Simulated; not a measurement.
Reaction (ligand exchange at the Si–O bond): `[SiH3][O][GeH]` + `C=CCO` → `C=CCO[SiH3]` + `[OH][GeH]`

Computed with an electronic-structure code on PBE0-D4/def2-TZVP structures; ΔE is electronic, products minus reactants. CBS: MP2 limit from def2 TZ/QZ plus the TZ coupled-cluster correction, frozen cores. For Ge outer-core shells are correlated without core-valence functions, which leaves a few kJ/mol of doubt a bond. Scalar relativity is left out up to krypton. One conformer a species, not always the lowest.

| level | ΔE (kJ/mol) |
| --- | --- |
| CCSD/def2-SVP | 11.1 |
| MP2/def2-TZVPP | 8.8 |

Problem. What does CCSD(T)/CBS give? (Best estimate.)

Solution. The calculation gave: +9.1 kJ/mol. The listed levels differ from it by 2.0, -0.3 kJ/mol.

Problem. What do rigid-rotor, harmonic-oscillator terms from PBE0-D4/def2-TZVP frequencies (298.15 K, 1 bar) make of the CCSD(T)/CBS value? (An estimate is asked.)

Solution. Computed: ΔZPE = -1.0 kJ/mol, ΔH = +8.1 kJ/mol, ΔS = 0 J/(mol·K), ΔG = +8.2 kJ/mol. Modes under 50 cm⁻¹ make the entropy rough.

Largest T1 diagnostic among the species: 0.016.

Leaving LDA and LC-ωPBE aside and taking each functional with its dispersion term where it has one, the values, not all of them listed here, spread over 7.0 kJ/mol, from revPBE-D4 to BHLYP-D4. From BLYP to BHLYP (50 % exact exchange), in def2-TZVPP and without D4, ΔE moves by +3.8 kJ/mol. In def2-TZVPP, CCSD(T) changes the Hartree–Fock value by −6.1 kJ/mol (the triples alone add −1.0 kJ/mol) and MP2 changes it by −6.4 kJ/mol.

CCSD(T)/CBS has its own doubt, a few kJ/mol and more with outer-core shells, so smaller differences from it don't rank the levels.

Wall times of runs on species here (4 to 13 atoms): LC-wPBE/def2-TZVPP single point (2 runs), 0.96 to 1.4 s each; PBE0-D4/def2-TZVPP single point (4 runs), 1.1 to 3.2 s each; CCSD(T)/def2-SVP single point (4 runs), 1.1 to 7 s each; PBE0-D4/def2-TZVP vibrational analysis (4 runs), 14 s to 3.1 min each. They ran on 2 to 4 threads of AMD EPYC 7R13 or Arm Neoverse V1 (where recorded). Some hosts were shared with other jobs. The program was a development build.
